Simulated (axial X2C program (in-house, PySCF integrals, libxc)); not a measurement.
**Photoelectron levels of AtS⁻ by EOM-IP-CCSD**

Computed with an in-house all-electron X2C program for linear molecules (integrals from PySCF): two-component X2C with atomic mean-field Coulomb and Gaunt terms, Gaussian nuclei, basis At dyall-acv3z, S dyall-av3z with contracted cores.

R = 2.644 Å (1.045 times 2.530 Å, the PBE0 minimum at charge -1 for the lowest determinant).

Vertical detachment energies of AtS⁻ to the states of AtS:

```json
{"Ω of AtS": "3/2", "vertical detachment energy (eV)": "2.518", "above lowest (cm⁻¹)": "0", "ionised spinor": "69% S pπ, 21% At pπ", "one-hole weight": "0.92"}
{"Ω of AtS": "1/2", "vertical detachment energy (eV)": "2.849", "above lowest (cm⁻¹)": "2666", "ionised spinor": "85% S pπ", "one-hole weight": "0.91"}
{"Ω of AtS": "3/2", "vertical detachment energy (eV)": "4.408", "above lowest (cm⁻¹)": "15242", "ionised spinor": "73% At pπ, 23% S pπ", "one-hole weight": "0.92"}
{"Ω of AtS": "1/2", "vertical detachment energy (eV)": "4.913", "above lowest (cm⁻¹)": "19316", "ionised spinor": "34% At pπ, 29% S pσ, 26% At pσ", "one-hole weight": "0.94"}
```

Take the first Ω = 1/2 and Ω = 3/2 rows of π character: how far apart are they, and which lies lower?

E(3/2) − E(1/2) = 0 − 2666 = -2666 cm⁻¹ at EOM-IP-CCSD: inverted, Ω = 3/2 lower. Splittings at this level can be off by ten to twenty per cent.

This point took 11 s on 1 thread of Arm Neoverse V1, on a shared host.

Reference electrons by ω block (each with its −ω partner): 1/2: 30, 3/2: 15, 5/2: 5, 7/2: 1. 14 electrons of AtS⁻ correlated (inner shells frozen), 92 natural virtual spinors (a truncated set); levels can be off by some tenths of an eV. Roots sought by Ω: (1/2: 4, 3/2: 3, 5/2: 1); the list ends where they run out and leaves out roots under 60 % one-particle weight. The solver can skip a root, and states that need a further excitation, which the method places far too high, are missing though they may lie low or lowest. T1 of the reference 0.013 (Lee–Taylor). Number of frozen shells: At 5 s, 4 p, 3 d, 1 f; S 2 s, 1 p.
